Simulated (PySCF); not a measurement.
Theory: GIAO PBE0/pcSseg-1 shieldings, structure optimised with GFN2-xTB, in PySCF 2.14.0 with density-fitted response routines (isolated molecule, one computed conformer, one averaged value for each set of equivalent atoms, non-relativistic Hamiltonian).

Scale: TMS for 1H (31.72 ppm), 13C (186.93 ppm) (reference shieldings calculated alike). Acid and N–H amide carbonyl carbons lie up to 10 ppm further downfield in solution (hydrogen bonding). Shifts are as computed. Against solution values, carbons near 30 ppm lie about +3 ppm off and those near 130 ppm about +5 ppm; carbons on Cl a further +6 ppm. Of 1309 compounds with measured shifts, 239 miss one by over three times the rms of a fit or turn the order of signals round; such compounds aren't used in these exercises. Carbons bonded to Cl come out too deshielded. OH and NH positions are gas-phase values without hydrogen bonding to other molecules.

Task: Order these molecules by the shift of their most deshielded carbon, lowest δ first.
A. CC(=O)/C(=C/O[SiH3])[C@@H](C)Cl
B. CO/C(C#N)=C/[SiH2]C
C. C=C1[SiH2][C@@H]1NC(C)=O

Result: B (151.3 ppm, alkene carbon bearing oxygen), C (168.3 ppm, amide carbonyl carbon), A (195.9 ppm, ketone carbonyl carbon).

Task: How many 13C and 1H signals does each give (equivalence by symmetry and fast rotation, but not about amide C–N or C=N bonds)? `C=C1[SiH2][C@@H]1NC(C)=O`, `CC(=O)/C(=C/O[SiH3])[C@@H](C)Cl`, `CC(/C=N/[SiH3])=C\C=O`, `CO/C(C#N)=C/[SiH2]C`

Result: C=C1[SiH2][C@@H]1NC(C)=O: 5 C, 7 H; CC(=O)/C(=C/O[SiH3])[C@@H](C)Cl: 6 C, 5 H; CC(/C=N/[SiH3])=C\C=O: 5 C, 5 H; CO/C(C#N)=C/[SiH2]C: 5 C, 4 H.

Time and hardware: 4 timed runs behind this (PBE0/pcSseg-1 NMR shielding; inputs of 17 to 21 atoms) needed 50 s to 2.8 min of wall time each, on one thread of various AMD EPYC, Arm Neoverse and Intel Xeon processors. The hosts were shared with other jobs.
